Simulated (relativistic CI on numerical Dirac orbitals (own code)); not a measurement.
## Energy levels of Bh LIII

These numbers are calculated, not measured: Dirac-Coulomb-Breit CI, orbitals from a KLI potential per configuration, a model potential for QED, unscaled Slater integrals (own radial code, finite nucleus).

Configurations in the expansion (outside the closed core [Ar] 3d10): 4s2 4p6 4d10 4f9, 4s2 4p6 4d9 4f10, 4s2 4p6 4d8 4f11, 4s2 4p6 4d10 4f8 5s, 4s2 4p5 4d10 4f10, 4s2 4p6 4d10 4f7 5s2, 4s2 4p6 4d10 4f8 5p, 4s2 4p6 4d10 4f8 5d, 4s 4p6 4d10 4f10, 4p6 4d10 4f11, 4s 4p5 4d10 4f11, 4p6 4d10 4f9 5s2. Levels of other configurations are missing.

The lowest level is 4s2 4p6 4d10 4f9 4I°_15/2, with 39 % of that term; Hund's rules for 4s2 4p6 4d10 4f9 give 6H° with J = 15/2, of which the calculation keeps J, while another term leads.

```tsv
No.	Configuration	Term	J	E (eV)	%	Lifetime (s)
1	4s2 4p6 4d10 4f9	4I°	15/2	0.0000	39	
2	4s2 4p6 4d10 4f9	4F°	9/2	4.7478	34	
3	4s2 4p6 4d10 4f9	4G°	11/2	6.8055	39	3.82e+00
4	4s2 4p6 4d10 4f9	2P°	3/2	8.7848	28	
5	4s2 4p6 4d10 4f9	2D°	5/2	15.2211	29	4.25e-02
6	4s2 4p6 4d10 4f9	2F°	7/2	18.1017	31	1.65e-01
7	4s2 4p6 4d10 4f9	6H°	13/2	27.8251	52	2.55e-06
8	4s2 4p6 4d10 4f9	6H°	15/2	29.1840	41	3.12e-06
9	4s2 4p6 4d10 4f9	6F°	11/2	31.2891	39	5.87e-06
10	4s2 4p6 4d10 4f9	4F°	7/2	31.9211	34	2.61e-06
11	4s2 4p6 4d10 4f9	6F°	9/2	32.5081	26	2.74e-06
12	4s2 4p6 4d10 4f9	4K°	17/2	33.6014	46	1.33e-05
13	4s2 4p6 4d10 4f9	4D°	1/2	34.5732	53	2.99e-06
14	4s2 4p6 4d10 4f9	4M°	21/2	34.5754	53	
15	4s2 4p6 4d10 4f9	4L°	19/2	34.8556	48	9.14e-02
16	4s2 4p6 4d10 4f9	4D°	5/2	35.4336	43	4.46e-06
17	4s2 4p6 4d10 4f9	4H°	13/2	37.8146	33	1.00e-05
18	4s2 4p6 4d10 4f9	2I°	11/2	38.3431	25	4.18e-06
19	4s2 4p6 4d10 4f9	2H°	9/2	38.6661	26	3.83e-06
20	4s2 4p6 4d10 4f9	4G°	5/2	39.5070	26	3.49e-06
21	4s2 4p6 4d10 4f9	4P°	3/2	40.1243	31	3.61e-06
22	4s2 4p6 4d10 4f9	2K°	15/2	40.5076	43	2.47e-04
23	4s2 4p6 4d10 4f9	2F°	7/2	41.4321	30	1.65e-05
24	4s2 4p6 4d10 4f9	2H°	9/2	41.4964	37	4.35e-05
25	4s2 4p6 4d10 4f9	2D°	3/2	42.4704	38	2.91e-05
26	4s2 4p6 4d10 4f9	2F°	5/2	42.6754	34	2.50e-05
27	4s2 4p6 4d10 4f9	4G°	7/2	43.5034	28	5.75e-06
28	4s2 4p6 4d10 4f9	2H°	11/2	44.1187	35	2.65e-05
29	4s2 4p6 4d10 4f9	2I°	13/2	45.0577	42	1.06e-05
30	4s2 4p6 4d10 4f9	2L°	17/2	48.7899	44	2.24e-04
31	4s2 4p6 4d10 4f9	2G°	7/2	49.9478	27	6.52e-06
32	4s2 4p6 4d10 4f9	2H°	11/2	50.3225	32	2.04e-05
33	4s2 4p6 4d10 4f9	2K°	13/2	50.7916	28	4.48e-05
34	4s2 4p6 4d10 4f9	4G°	9/2	51.4997	39	6.06e-06
35	4s2 4p6 4d10 4f9	2K°	15/2	53.0695	39	6.75e-05
36	4s2 4p6 4d10 4f9	2H°	9/2	53.5139	39	5.02e-05
37	4s2 4p6 4d10 4f9	4F°	7/2	54.0324	29	1.51e-05
38	4s2 4p6 4d10 4f9	4D°	5/2	54.1443	32	7.89e-06
39	4s2 4p6 4d10 4f9	4P°	3/2	54.7343	25	3.78e-06
40	4s2 4p6 4d10 4f9	2F°	5/2	55.0971	35	5.28e-06
41	4s2 4p6 4d10 4f9	2I°	11/2	57.2687	31	1.33e-05
42	4s2 4p6 4d10 4f9	6H°	11/2	58.5999	47	1.45e-06
43	4s2 4p6 4d10 4f9	2D°	3/2	58.8975	20	1.16e-05
44	4s2 4p6 4d10 4f9	2I°	13/2	59.0812	45	3.61e-05
45	4s2 4p6 4d10 4f9	6F°	9/2	60.2580	36	1.60e-06
46	4s2 4p6 4d10 4f9	4M°	15/2	61.1906	25	1.61e-06
47	4s2 4p6 4d10 4f9	2P°	1/2	61.3080	53	7.08e-05
48	4s2 4p6 4d10 4f9	6F°	7/2	61.7650	29	1.54e-06
49	4s2 4p6 4d10 4f9	6H°	13/2	62.1479	33	1.69e-06
50	4s2 4p6 4d10 4f9	4F°	5/2	62.8963	27	1.42e-06
51	4s2 4p6 4d10 4f9	2G°	7/2	63.0012	40	8.35e-06
52	4s2 4p6 4d10 4f9	6F°	3/2	63.5370	42	1.75e-06
53	4s2 4p6 4d10 4f9	4K°	17/2	63.7477	43	2.77e-06
54	4s2 4p6 4d10 4f9	2H°	9/2	63.8196	46	2.25e-05
55	4s2 4p6 4d10 4f9	4M°	19/2	64.1741	70	3.26e-06
56	4s2 4p6 4d10 4f9	4P°	1/2	66.0018	70	2.02e-06
57	4s2 4p6 4d10 4f9	6P°	7/2	66.8663	31	2.80e-06
58	4s2 4p6 4d10 4f9	4K°	15/2	66.9750	43	2.64e-06
59	4s2 4p6 4d10 4f9	6P°	5/2	67.0283	25	1.81e-06
60	4s2 4p6 4d10 4f9	2O°	21/2	67.1512	42	4.33e-06
61	4s2 4p6 4d10 4f9	6F°	11/2	67.1595	22	2.03e-06
62	4s2 4p6 4d10 4f9	2M°	19/2	67.5776	34	3.93e-06
63	4s2 4p6 4d10 4f9	4I°	9/2	67.8008	29	2.23e-06
64	4s2 4p6 4d10 4f9	4I°	13/2	67.9259	25	2.74e-06
65	4s2 4p6 4d10 4f9	6P°	3/2	69.5511	42	2.06e-06
66	4s2 4p6 4d10 4f9	4G°	11/2	69.8212	24	2.28e-06
67	4s2 4p6 4d10 4f9	2L°	17/2	69.9413	45	5.92e-06
68	4s2 4p6 4d10 4f9	4G°	5/2	70.0643	42	3.00e-06
69	4s2 4p6 4d10 4f9	4H°	7/2	70.4334	38	2.39e-06
70	4s2 4p6 4d10 4f9	4F°	9/2	70.4921	31	3.17e-06
```

Energies count from the lowest computed level; ° marks odd parity; lifetimes are radiative, by E1, M1, E2, M2 decay to levels of this space only; some are left blank where a channel outside the calculation adds to the decay or the decay crosses a small, uncertain gap.

The mean weight of the leading LS term, summed over parents, in these 70 levels is 37 %, and that of the leading jj configuration (from the same eigenvectors) 93 %, so jj coupling describes them better and the LS labels are nominal.

At this charge energies of transitions that change n are usually good to better than 1 %, and those within a shell (Δn = 0) to a few per cent.

LS names give the leading component of a level, which can be under half, so a name can repeat, a term be missing and a line seem to break the LS rules.

Time and hardware: the calculation behind this took 9 s of wall time on one thread (processor not recorded).
